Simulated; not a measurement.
Species: the curium ion Cm42+. Configuration: [Kr] 4d10 4f8.

Method: scalar-relativistic Kohn-Sham, LDA (Slater exchange, Perdew-Wang correlation), spin-polarised, spherical densities, finite nucleus; open shells are filled with parallel spins first (spin-orbit coupling, left out, can overturn this in heavy ions); Fermi nuclear charge, rms radius 5.8153 fm; computed with a radial shooting solver on a logarithmic mesh with Libxc functionals.

Energy parts (hartree):
part                       energy
total                 -30153.8850
kinetic                36252.2270
electron-nucleus      -73549.7679
Hartree                 7569.9246
exchange-correlation    -426.2687

Orbitals (lengths in bohr, moments of r in powers of bohr):
| orbital | occ. | eigenvalue (hartree) | <r^4> |
|---|---|---|---|
| 1s up | 1 | -4788.241 | 1.560e-07 |
| 1s down | 1 | -4788.242 | 1.560e-07 |
| 2s up | 1 | -960.1459 | 0.00002089 |
| 2s down | 1 | -960.1240 | 0.00002088 |
| 2p up | 3 | -797.3059 | 0.00001983 |
| 2p down | 3 | -797.2856 | 0.00001982 |
| 3s up | 1 | -290.6736 | 0.0007248 |
| 3s down | 1 | -290.3229 | 0.0007228 |
| 3p up | 3 | -245.8012 | 0.0008855 |
| 3p down | 3 | -245.4284 | 0.0008827 |
| 3d up | 5 | -209.4826 | 0.0006815 |
| 3d down | 5 | -209.1851 | 0.0006782 |
| 4s up | 1 | -116.6593 | 0.01264 |
| 4s down | 1 | -116.1736 | 0.01270 |
| 4p up | 3 | -101.3146 | 0.01690 |
| 4p down | 3 | -100.8657 | 0.01700 |
| 4d up | 5 | -87.19196 | 0.01890 |
| 4d down | 5 | -86.74866 | 0.01905 |
| 4f up | 7 | -73.39832 | 0.01580 |
| 4f down | 1 | -72.88204 | 0.01602 |
| 5s up | 0 | -61.34024 | 0.1285 |
| 5s down | 0 | -61.11762 | 0.1297 |
| 5p up | 0 | -55.05900 | 0.1705 |
| 5p down | 0 | -54.86274 | 0.1722 |
| 5d up | 0 | -48.89880 | 0.2095 |
| 5d down | 0 | -48.71642 | 0.2119 |
| 5f up | 0 | -42.97495 | 0.2323 |
| 5f down | 0 | -42.78848 | 0.2360 |

The highest occupied level is 4f down at -1983.2 eV. Summed over all electrons, <r^2> = 3.181 bohr^2, which gives a Langevin (diamagnetic) susceptibility term of -2.52 x 10^-6 cm^3/mol. For comparison, the ionisation energy in NIST's Atomic Spectra Database is 1980 eV (theoretical). In exact Kohn-Sham theory the highest level is minus the ionisation energy, but local and semilocal functionals leave it too shallow, through self-interaction and a potential that decays too fast; potentials with the right tail come closer. The spin density at the nucleus is -156.6 e/bohr^3 (1s 0.0, 2s -46.3, 3s -276.5, 4s 166.3). The density falls to 0.001 e/bohr^3 at r = 0.95 bohr.

Cost: the run behind this needed 0.26 s of wall time on one thread (processor not recorded).
